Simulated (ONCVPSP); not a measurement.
# Configuration tests for Be (Z = 4) (ONCV)

| Item | Value |
| --- | --- |
| Element | Be |
| Generator | ONCVPSP 4.0.1 |
| Type | optimised norm-conserving Vanderbilt (ONCV) |
| Functional | PBE |
| Relativity | scalar-relativistic |
| Frozen core | [He] |
| Valence charge | 2 |
| Reference configuration | 2s1.5 2p0.5 |
| Partial waves | 2s: rc 2.30 bohr, ncon 4, nbas 8, qcut 2.6 1/bohr, 3 projectors, debl 0.5 Ha; 2p: rc 3.10 bohr, ncon 3, nbas 6, qcut 3.9 1/bohr, 3 projectors, debl 1.6 Ha; d scattering state at 0.03 Ha: rc 3.20 bohr, ncon 4, nbas 7, qcut 2.7 1/bohr, 2 projectors, debl 3.9 Ha |
| Local potential | polynomial inside 1.70 bohr (lpopt 4, dvloc0 6 Ha) |
| Core correction | Teter function, fcfact 6, rcfact 1.15 |

Energies are relative to the spin-unpolarised reference configuration 2s1.5 2p0.5; without spin polarisation the order of configurations can differ from experiment.

```
valence configuration  charge  ΔE all-electron (eV)  error AE − PS (meV)
              2s2 2p0       0                -1.801                 -3.5
              2s1 2p0      +1                 7.749                  +26
            2s1.5 2p0    +0.5                 1.960                 +8.4
              2s1 2p1       0                 1.811                 -3.5
```

Time and hardware: the ONCVPSP run behind this took 8.1 s (wall time) on one thread (processor not recorded).
